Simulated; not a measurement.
A set of 12 reactions (ligand exchange), with CCSD(T)/CBS values in kJ/mol:

```
                                                                                         reaction      ΔE
                                                 `C=[N][AlH][SH]` + NH₃ → `C=[N][AlH][NH2]` + H₂S    28.8
                 `C[CH]([AlH2])[SiH2]F` + `N[Si](O)(O)F` → `O[Si](O)(F)N[SiH2]F` + `C[CH2][AlH2]`   -44.3
                                                          `BCBF` + `OC(F)Cl` → `BOC(F)Cl` + `CBF`  -110.9
                       `B[Si](B)(C)[SiH3]` + `C[Si](O)(O)O` → `BO[Si](C)(O)O` + `B[SiH](C)[SiH3]`  -115.9
                             `O=C(S)[NH][GeH3]` + `O[SiH](F)F` → `F[SiH](F)[O][GeH3]` + `NC(=O)S`   -12.5
                                                 `CC[SiH](Cl)OC` + CH₃SH → `CO[SiH](Cl)SC` + `CC`   -59.5
`C/[C]([GeH3])=[N]\[Ga]([CH3])[CH3]` + `O[SiH3]` → `[CH3][Ga]([CH3])[O][SiH3]` + `C[C](=N)[GeH3]`   -60.5
                                                  `[SiH3]OB(Cl)Br` + H–F → `FB(Cl)Br` + `O[SiH3]`     9.4
                                                       `NB(O)C1C=C1` + HCl → `NB(O)Cl` + `C1=CC1`   -87.0
                                                             `CB(F)CCl` + HCl → `FB(Cl)CCl` + CH₄   -81.8
                                                                   `BBCOC` + HBr → `BBBr` + `COC`   -90.6
                                                              `SB(Cl)Br` + H–F → `FB(Cl)Br` + H₂S   -54.7
```

Isolated molecules relaxed with PBE0-D4/def2-TZVP; ΔE leaves out vibrations. CCSD(T)/CBS adds triple-zeta CCSD(T) − MP2 to the extrapolated MP2 energy (def2 sets, frozen cores). This one scheme is used for every species. Functionals use def2-TZVPP. B3LYP here is the variant with VWN-RPA as its local correlation; programs differ in this. For Br, Ga, Ge outer-core shells are correlated without core-valence functions, which leaves a few kJ/mol of doubt a bond. Scalar relativity is left out up to krypton. Each species was taken in one conformer, which may not be the lowest. Close contacts that the SMILES don't draw, and that count in the energies: F···Al 2.07 Å in `C[CH]([AlH2])[SiH2]F`; H···B 1.31 Å in `B[Si](B)(C)[SiH3]`.

**Question.** Give the mean, mean absolute and largest difference (level minus CCSD(T)/CBS, kJ/mol) for: PBE-D4, r2SCAN-D4, ωB97X-V, ωB97M-V, B2PLYP, r2SCAN, PBE0, B3LYP, SCS-MP2/def2-TZVPP, CCSD/def2-TZVPP, CCSD(T)/def2-TZVPP, HF/def2-QZVPP, MP2/def2-QZVPP, HF/CBS(def2). (An estimate is asked.)

**Answer.** The calculation gave: 
```
             level   mean  mean absolute  largest
            PBE-D4    6.5            9.6     56.8
         r2SCAN-D4    0.7            7.4     30.5
           ωB97X-V   -3.4            5.2    -12.2
           ωB97M-V   -1.4            4.4    -12.0
            B2PLYP   -5.7            6.0    -16.7
            r2SCAN    0.1            7.5     29.9
              PBE0    2.0            6.9     31.3
             B3LYP   -7.5            8.7    -24.6
SCS-MP2/def2-TZVPP   -4.8            4.9    -20.5
   CCSD/def2-TZVPP   -4.7            6.0    -27.6
CCSD(T)/def2-TZVPP   -1.6            2.3     -6.5
     HF/def2-QZVPP  -24.5           25.0   -149.1
    MP2/def2-QZVPP    1.2            3.9     16.3
      HF/CBS(def2)  -24.6           25.1   -149.3
```

The largest T1 diagnostic in the set is 0.015, for `NC(=O)S` (customary mark 0.02).

CCSD(T)/CBS is a level of theory with its own doubt, and the functionals carry their triple-zeta basis error, so these figures describe this set and don't rank the functionals.

Wall times of runs on species here (2 to 19 atoms): PBE-D4/def2-TZVPP single point (43 runs), 0.2 to 16 s each on 2 to 4 threads, plus one NVIDIA H100 GPU for 6 of the runs; r2SCAN-D4/def2-TZVPP single point (43 runs), 0.45 to 30 s each on 2 to 4 threads, plus one NVIDIA H100 GPU for 6 of the runs; wB97X-V/def2-TZVPP single point (43 runs), 0.4 to 17 s each on 2 to 4 threads, plus one NVIDIA H100 GPU for 6 of the runs; CCSD(T)/def2-QZVPP single point (9 runs), 0.75 s to 4.8 min each on 2 to 4 threads, plus one NVIDIA H100 GPU for one of the runs; PBE0-D4/def2-TZVP relaxation (43 runs), 0.6 s to 2.4 min each on 2 to 4 threads, plus one NVIDIA H100 GPU for 6 of the runs; PBE0-D4/def2-TZVP vibrational analysis (35 runs), 1.2 s to 3.6 min each on 2 to 4 threads, plus one NVIDIA H100 GPU for one of the runs. They ran on various AMD EPYC, Arm Neoverse and Intel Xeon processors (where recorded). Some hosts and some GPUs were shared, so the times are rough. The program was a development build.
